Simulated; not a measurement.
The numbers below are computed, except where a source is named.
Trend from Ac to Lr: ionisation energy by Delta-SCF between NIST ground configurations, and size. Code: a radial shooting solver on a logarithmic mesh with Libxc functionals. Model: Dirac Kohn-Sham, PBE, spin-unpolarised, spherical densities, point nucleus; open shells fill j = l - 1/2 first.

species      configuration  IE (eV)  NIST (eV)       kind  outermost  <r> outermost (bohr)
Ac            [Rn] 6d1 7s2    5.333      5.380       exp.      7s1/2                  4.36
Th            [Rn] 6d2 7s2    6.428      6.307       exp.      7s1/2                  4.09
Pa        [Rn] 5f2 6d1 7s2    5.629        5.9  semi-emp.      7s1/2                  4.16
U         [Rn] 5f3 6d1 7s2    5.659      6.194       exp.      7s1/2                  4.09
Np        [Rn] 5f4 6d1 7s2    6.749      6.266       exp.      7s1/2                  4.02
Pu            [Rn] 5f6 7s2    6.311      6.026       exp.      7s1/2                  4.14
Am            [Rn] 5f7 7s2    6.386      5.974       exp.      7s1/2                  4.09
Cm        [Rn] 5f7 6d1 7s2    5.519      5.992       exp.      7s1/2                  3.85
Bk            [Rn] 5f9 7s2    6.532      6.198       exp.      7s1/2                  3.99
Cf           [Rn] 5f10 7s2    6.606      6.282       exp.      7s1/2                  3.94
Es           [Rn] 5f11 7s2    6.680      6.368       exp.      7s1/2                  3.89
Fm           [Rn] 5f12 7s2    6.756        6.5  semi-emp.      7s1/2                  3.85
Md           [Rn] 5f13 7s2    6.833        6.6  semi-emp.      7s1/2                  3.80
No           [Rn] 5f14 7s2    6.913      6.626       exp.      7s1/2                  3.76
Lr       [Rn] 5f14 7s2 7p1    4.704       4.96       exp.      7p1/2                  4.49

Reference values: NIST Atomic Spectra Database (exp. = measured, semi-emp. = semi-empirical, theory = theoretical value adopted there). Spin polarisation and multiplet splitting are left out, so open shells lie too high by an amount that depends on their filling.

Beside tabulated values, note that spin-unpolarised runs miss the spin-polarisation part of the exchange energy of open shells.

Timing: 30 timed runs behind this took 0.27 to 0.33 s of wall time each (median 0.3 s), on one thread (processor not recorded).
